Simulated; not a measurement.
Input (CCSD(T)/def2-SVPD):

Input:
```yaml
crystal:
  periodic: [false, false, false]
  atoms:
    - {symbol: Sn, position_ang: [0.00000000, 0.00000000, 0.00000000]}
    - {symbol: O, position_ang: [-0.00000000, -0.00000000, -1.81395677]}
    - {symbol: O, position_ang: [0.00000000, 0.00000000, 1.81395677]}
basis:
  gaussian:
    orbitals: def2-SVPD
magnetization: {spin_polarized: false}
correlation: {method: ccsd_t, electrons: outside_noble_gas}
output: {forces: true}
```

End of the output:

```
mean field evaluation 4: about -9872.7616 eV, gradient 2.4e0 eV
mean field evaluation 8: about -9872.8168 eV, gradient 2.7e-1 eV
mean field evaluation 16: about -9872.8171 eV, gradient 1.5e-6 eV
mean field -9872.81714325 eV, -362.8193379787 hartree, gradient 1.5e-6 eV, S^2 0.000000; 0 other end points of the search recorded, 0 dependent functions left out; unrestricted orbitals would lower it
11 core orbitals not correlated
reference -9872.81714325 eV, -362.8193379787 hartree; 8, 8 occupied and 59, 59 virtual orbitals, 868 factors
densities: 0.26 GiB planned
second order -14.03577643 eV of doubles, -0.00000000 eV of singles
coupled cluster: 0.19 GiB planned
cycle   1  -12.43082527 eV  change     1.6e0 eV  update   2.3e-1
cycle   2  -13.30511485 eV  change   -8.7e-1 eV  update   1.2e-1
cycle   3  -13.51585412 eV  change   -2.1e-1 eV  update   4.5e-2
cycle   4  -13.50461638 eV  change    1.1e-2 eV  update   1.5e-2
cycle   5  -13.49542630 eV  change    9.2e-3 eV  update   4.3e-3
cycle   6  -13.49754237 eV  change   -2.1e-3 eV  update   1.7e-3
cycle   7  -13.49650740 eV  change    1.0e-3 eV  update   6.2e-4
cycle   8  -13.49588391 eV  change    6.2e-4 eV  update   2.3e-4
cycle   9  -13.49607675 eV  change   -1.9e-4 eV  update   9.2e-5
cycle  10  -13.49602779 eV  change    4.9e-5 eV  update   3.3e-5
cycle  11  -13.49600061 eV  change    2.7e-5 eV  update   1.5e-5
cycle  12  -13.49600784 eV  change   -7.2e-6 eV  update   6.7e-6
cycle  13  -13.49601624 eV  change   -8.4e-6 eV  update   2.0e-6
coupled cluster: 0.19 GiB planned
perturbative correction -0.75478384 eV, -0.0277377946 hartree
the calculation of the forces begins
Total energy: -9887.06794334 eV, -363.3430452223 hartree
Atom 0 at     0.000000     0.000000     0.000000 Å, force     0.000000     0.000000    -0.000000 eV/Å
Atom 1 at    -0.000000    -0.000000    -1.813957 Å, force    -0.000000    -0.000000    -1.890865 eV/Å
Atom 2 at     0.000000     0.000000     1.813957 Å, force     0.000000    -0.000000     1.890865 eV/Å
Dipole moment:    -0.000000     0.000000     0.000000 e Å
```
